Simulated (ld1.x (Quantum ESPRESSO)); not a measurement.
**PBE PAW dataset for Lr (Z = 103), fully relativistic all-electron reference.**

Lr (Z = 103), PAW, made with ld1.x (Quantum ESPRESSO) 7.5 (PBE, fully relativistic). Core [Xe] 4f14 5d10 5f14, reference 6s2 6p6 6d0 7s0 7p0 (charge +3). Waves: 6s (bound): rcut 1.50, rcutus 1.55 bohr; 7s (bound, empty): rcut 1.50, rcutus 1.55 bohr; 6p (bound): rcut 2.10, rcutus 2.35 bohr; 7p (bound, empty): rcut 2.10, rcutus 2.35 bohr; 6d (bound, empty): rcut 2.40, rcutus 2.80 bohr; 6d channel at 1.4 Ry: rcut 2.40, rcutus 2.80 bohr. Local part: all-electron potential smoothed inside 2.10 bohr (lloc = -1). Core correction: a·sin(br)/r model core, default radius (ld1.x builds one for every PAW set, though the input has nlcc=.false.). Augmentation charge: PSQ, inside the norm-conserving radii.

Open shells are filled in proportion to 2j + 1 (rel_dist='average').

All-electron outer shells of the reference configuration (PBE, scalar-relativistic, ld1.x):

| shell | level (eV) | outermost node (bohr) | outermost maximum (bohr) |
| --- | --- | --- | --- |
| 6s | -96.97 | 0.62 | 1.07 |
| 6p | -55.37 | 0.72 | 1.32 |
| 5f | -37.55 | 0.35 | 0.76 |
| 7s | -25.57 | 1.38 | 2.56 |
| 6d | -23.67 | 0.85 | 1.87 |
| 7p | -17.49 | 1.77 | 3.33 |

Results:

* Configuration tests: 4 of 7 tests not solved or not reliable; not counted: 6s2 6p6 6d1 7s1 7p0 (pseudo-atom not self-consistent, printed error -1.3 eV); 6s2 6p5 6d1 7s2 7p0 (pseudo-atom not self-consistent, printed error +272 meV); 6s2 6p6 6d1 7s2 7p0 (pseudo-atom not self-consistent, printed error +223 meV); 1 more
* Density cutoff estimated by the generator: 155 Ry

The ghost test of this file was not conclusive.

Generation and tests took about 12 s on one core of a shared server CPU.
